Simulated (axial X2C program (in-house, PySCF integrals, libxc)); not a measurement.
# Outer orbitals of RgS at 2.127 Å, PBE0

All values were computed with an in-house all-electron X2C program for linear molecules (integrals from PySCF). Spin-free means the one-electron spin-free X2C Hamiltonian; two-component (2c) means X2C with spin–orbit coupling and atomic mean-field two-electron Coulomb and Gaunt terms, so the difference of the two also holds small scalar two-electron terms. Basis: Rg dyall-cv3z [14s16p12d8f4g], S dyall-av3z [9s8p3d2f] (cores contracted in-house); Gaussian nuclei, density fitting, unrestricted open shells. Masses: Rg 282 u (mass number), S 31.972 u.

The distance is close to the 2c PBE0 minimum; the highest filled and lowest empty levels are listed.

Spin-free orbitals, state M_S = 1/2, Λ = 1 (beyond evenly filled blocks: π+α, π+β, π-α) (Löwdin shares):

```
symmetry  occupied  ε (eV)             atomic character
      σα       yes  -20.83   65% S s, 14% Rg d, 8% Rg p
      σβ       yes  -20.05   62% S s, 15% Rg d, 8% Rg p
      σα       yes  -12.20  49% S p, 24% Rg d, 12% Rg s
      σβ       yes  -11.84   49% S p, 23% Rg d, 12% S s
     π-α       yes  -11.00            67% Rg d, 28% S p
     π+α       yes  -11.00            67% Rg d, 28% S p
     π+β       yes  -10.63    72% Rg d, 23% S p, 2% S d
     π-β       yes  -10.14    74% Rg d, 20% S p, 2% S d
      σα       yes   -9.47   44% Rg d, 42% Rg s, 8% S p
      σβ       yes   -9.41   44% Rg d, 42% Rg s, 8% S p
     δ-α       yes   -8.80                     99% Rg d
     δ+α       yes   -8.80                     99% Rg d
     δ+β       yes   -8.71                     99% Rg d
     δ-β       yes   -8.67                     99% Rg d
     π+α       yes   -7.33   55% S p, 30% Rg d, 6% Rg p
     π-α       yes   -7.33   55% S p, 30% Rg d, 6% Rg p
     π+β       yes   -6.60   58% S p, 25% Rg d, 8% Rg p
     π-β        no   -4.44  60% S p, 22% Rg d, 10% Rg p
      σα        no   -3.64  35% Rg p, 29% S p, 16% Rg d
      σβ        no   -3.40  36% Rg p, 28% S p, 16% Rg d
     π+α        no   -0.17    77% Rg p, 11% S d, 6% S p
     π-α        no   -0.17    77% Rg p, 11% S d, 6% S p
```

Spinors with spin–orbit coupling (state Ω = 3/2):

```
   ω  occupied  ε (eV)             atomic character     λ mixture
 1/2       yes  -21.08   64% S s, 14% Rg d, 8% Rg p        100% σ
-1/2       yes  -20.22   61% S s, 16% Rg d, 8% Rg p        100% σ
 1/2       yes  -13.07    46% Rg d, 34% S p, 9% S s  78% σ, 22% π
-1/2       yes  -12.75    62% Rg d, 24% S p, 8% S s  53% σ, 47% π
 3/2       yes  -11.64            82% Rg d, 14% S p  67% π, 33% δ
-1/2       yes  -11.37  43% S p, 31% Rg d, 17% Rg s  60% σ, 40% π
-3/2       yes  -11.28             92% Rg d, 5% S p  60% δ, 40% π
 1/2       yes  -11.26  46% Rg d, 28% S p, 19% Rg s  56% π, 44% σ
 3/2       yes   -9.84            72% Rg d, 24% S p  61% δ, 39% π
-1/2       yes   -9.59  43% Rg d, 30% Rg s, 20% S p  80% σ, 20% π
 1/2       yes   -9.42  49% Rg d, 28% Rg s, 16% S p  75% σ, 25% π
-3/2       yes   -9.16            70% Rg d, 25% S p  63% π, 37% δ
 5/2       yes   -8.11                     98% Rg d        100% δ
-5/2       yes   -7.96                     98% Rg d        100% δ
-1/2       yes   -7.85  51% S p, 24% Rg d, 12% Rg p  87% π, 13% σ
 3/2       yes   -7.19   45% S p, 41% Rg d, 5% Rg p   94% π, 6% δ
 1/2       yes   -7.19  51% S p, 21% Rg p, 15% Rg d  76% π, 24% σ
-3/2        no   -4.27   51% S p, 33% Rg d, 7% Rg p   97% π, 3% δ
 1/2        no   -3.79  33% S p, 28% Rg p, 24% Rg d  71% σ, 29% π
-1/2        no   -3.54  37% Rg p, 24% S p, 20% Rg d  84% σ, 16% π
-1/2        no   -0.79    66% Rg p, 15% S d, 9% S p  88% π, 12% σ
```

Problem. How does the gap between the highest filled and lowest empty level change from the spin-free to the 2c table?

Solution. From 2.16 to 2.92 eV at PBE0, a change of 0.76 eV.

Mulliken charges and populations of the two-component result (they depend on the basis, above all on diffuse functions):

Rg -0.03 e (s 13.64 p 30.40 d 38.93 f 28.05 g 0.01), S 0.03 e (s 5.90 p 9.95 d 0.10 f 0.01). ⟨Lz⟩ = 0.88 ħ and ⟨Sz⟩ = 0.62 ħ (0.20 and 0.42 on the two atoms), which add up to Ω.

One determinant describes the state; a PBE0 search over occupations chose it and may have missed a lower one. Density functionals use the spin component along the axis (collinear). Without a current term, density functionals place determinants with orbital angular momentum somewhat too high. With several unpaired electrons one determinant need not be a pure state.

Timing: 3 timed runs behind this (inputs of 2 atoms) took 14 to 56 s of wall time each, on one thread of Arm Neoverse V2. The hosts were shared with other jobs.
